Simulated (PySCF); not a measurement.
Ground-state electric properties of a mixed set of molecules.

All values: CAM-B3LYP/def2-SVPD (PySCF) at PBE0-D3(BJ)/def2-SVP geometries, gas phase, one conformer each. Core orbitals are frozen in the response; Δα² is half the sum of the squared differences of the principal polarisabilities. Atoms past krypton carry effective core potentials. The calculation is non-relativistic apart from the core potentials, for germanium and selenium too.

Task: Rank by HOMO–LUMO gap, highest first.
A. `C=C[CH2][GeH2][Se][GeH3]`
B. `[SiH3][SiH2][O][GeH3]`
C. `NC(=O)C1SCCS1`
D. `C[Te](C)->B(F)(F)F`

Result: B (9.37 eV), C (8.60 eV), A (8.21 eV), D (8.07 eV).

Task: Rank by mean static polarisability, lowest first.
A. `NC(=O)C1SCCS1`
B. `[SiH3]N[SiH2][SiH3]`
C. `CCCN[SiH2]N`
D. `[SiH3][SiH2][O][GeH3]`
E. `C=C[CH2][GeH2][Se][GeH3]`

Result: C (12.11 Å³), D (13.53 Å³), B (13.78 Å³), A (14.12 Å³), E (19.81 Å³).

Task: Rank by polarisability anisotropy Δα, highest first.
A. `[SiH3:1][NH:2][SiH2:3][SiH3:4]` with Si1–N2–Si3–Si4 11°
B. `[CH2:1]=[CH:2][CH2:3][GeH2:4][Se:5][GeH3:6]` with C1–C2–C3–Ge4 100°, C2–C3–Ge4–Se5 176°, C3–Ge4–Se5–Ge6 -76°
C. `[NH2:1][C:2](=[O:3])[CH:4]1[S:5][CH2:6][CH2:7][S:8]1` with H–N1–C2–O3 5° and 176°, N1–C2–C4–S5 -147°, C2–C4–S5–C6 -83°, C4–S5–C6–C7 -50°, S5–C6–C7–S8 45°, C6–C7–S8–C4 -17°
D. `[SiH3:1][SiH2:2][O:3][GeH3:4]` with Si1–Si2–O3–Ge4 -51°
E. B(TeMe2)F3, `C[Te](C)->B(F)(F)F`

Result: B (9.52 Å³), C (3.30 Å³), A (2.96 Å³), D (2.70 Å³), E (1.59 Å³).

All values together:

```tsv
SMILES	formula	μ (D)	HOMO (eV)	LUMO (eV)	α (Å³)	Δα (Å³)	electrons	α per electron (Å³)	ΔSCF removal energy (eV)
[SiH3][SiH2][O][GeH3]	GeH8OSi2	1.18	-9.02	0.35	13.53	2.70	76	0.178	9.75
CCCN[SiH2]N	C3H12N2Si	0.61	-8.05	1.23	12.11	2.70	58	0.209	8.73
C[Te](C)->B(F)(F)F	C2H6BF3Te	3.99	-8.22	-0.15	12.28	1.59	102	0.120	9.07
[SiH3]N[SiH2][SiH3]	H9NSi3	1.00	-8.85	0.53	13.78	2.96	58	0.238	–
C=C[CH2][GeH2][Se][GeH3]	C3H10Ge2Se	1.44	-7.91	0.30	19.81	9.52	126	0.157	8.54
NC(=O)C1SCCS1	C4H7NOS2	2.18	-7.99	0.61	14.12	3.30	78	0.181	–
```

Conformers: `[SiH3:1][SiH2:2][O:3][GeH3:4]` with Si1–Si2–O3–Ge4 -51°; `[CH3:1][CH2:2][CH2:3][NH:4][SiH2:5][NH2:6]` with C1–C2–C3–N4 -179°, C2–C3–N4–Si5 94°, C3–N4–Si5–N6 57°, N4–Si5–N6–H 60° and -150°; `[SiH3:1][NH:2][SiH2:3][SiH3:4]` with Si1–N2–Si3–Si4 11°; `[CH2:1]=[CH:2][CH2:3][GeH2:4][Se:5][GeH3:6]` with C1–C2–C3–Ge4 100°, C2–C3–Ge4–Se5 176°, C3–Ge4–Se5–Ge6 -76°; `[NH2:1][C:2](=[O:3])[CH:4]1[S:5][CH2:6][CH2:7][S:8]1` with H–N1–C2–O3 5° and 176°, N1–C2–C4–S5 -147°, C2–C4–S5–C6 -83°, C4–S5–C6–C7 -50°, S5–C6–C7–S8 45°, C6–C7–S8–C4 -17°.

A dash marks a removal energy that wasn't run or isn't settled.

Task: How closely does the mean polarisability follow the number of electrons in this set?

Result: The correlation coefficient is 0.72; α per electron runs from 0.120 to 0.238 Å³.

Cost: 6 timed runs behind this (TDDFT CAM-B3LYP/def2-SVPD; inputs of 12 to 18 atoms) needed 18 s to 6.1 min of wall time each (median 84 s), on one thread of various Arm Neoverse processors (where recorded). Some hosts were shared with other jobs, which can slow a run.
